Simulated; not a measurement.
Reactions of C3H3NS (`C#CC(=N)S`).

Gas-phase electronic energies from the program, PBE0-D4/def2-TZVP geometries. CBS: MP2 limit from def2 TZ/QZ plus the TZ coupled-cluster correction, frozen cores. This one scheme is used for every species, atoms too. Functionals use def2-TZVPP. No spin–orbit coupling; open shells (•) take unrestricted orbitals. Spin–orbit coupling would lower the free atoms: a little for C, S. Bonds to Ge are less sure, by a few kJ/mol each and by 10 to 20 or more in all where they break to atoms, as the def2 sets lack core-valence functions. Scalar relativity is left out up to krypton. Each species was taken in one conformer, which may not be the lowest.

```
                                     reaction  B2PLYP (kcal/mol)  MP2/CBS(def2) (kcal/mol)  HF/CBS(def2) (kcal/mol)  CCSD(T)/CBS(def2) (kcal/mol)
                      `C#CC(=N)S` → `c1cscn1`              -47.9                     -52.4                    -42.6                         -48.3
      `C#CC(=N)S` + CH₃NH₂ → `C#CNC` + `N=CS`                5.7                       8.3                      3.3                           7.3
          `C#CC(=N)S` → 3 C• + 3 H• + N• + S•              784.9                     814.4                    525.4                         787.9
      `C#CC(=N)S` + `CCO` → `C#COCC` + `N=CS`               13.8                      17.0                     11.3                          15.4
`C#CC(=N)S` + GeH₄ → `N=[C](S)[GeH3]` + `C#C`                1.4                       0.0                      1.3                          -0.8
        `C#CC(=N)S` + H₂O → `N=C(O)S` + `C#C`                0.1                       3.4                     -3.7                           1.6
       `C#CC(=N)S` + HCl → `C#CC(=N)Cl` + H₂S                3.3                       4.8                      3.6                           4.3
```

Largest T1 diagnostic: 0.015, for `c1cscn1`.

Wall times of runs on species here (2 to 11 atoms): PBE0-D4/def2-TZVPP single point (15 runs), 0.2 to 3.2 s each on 2 to 4 threads; PBE0-D4/def2-TZVP relaxation (15 runs), 0.6 to 73 s each on 2 to 4 threads; CCSD(T)/def2-TZVPP single point (15 runs), 0.25 to 92 s each on 2 to 4 threads; PBE0-D4/def2-TZVP vibrational analysis (12 runs), 0.8 s to 2.1 min each on 2 threads. They ran on various AMD EPYC, Arm Neoverse and Intel Xeon processors (where recorded). Some hosts were shared, and the program was a development build.
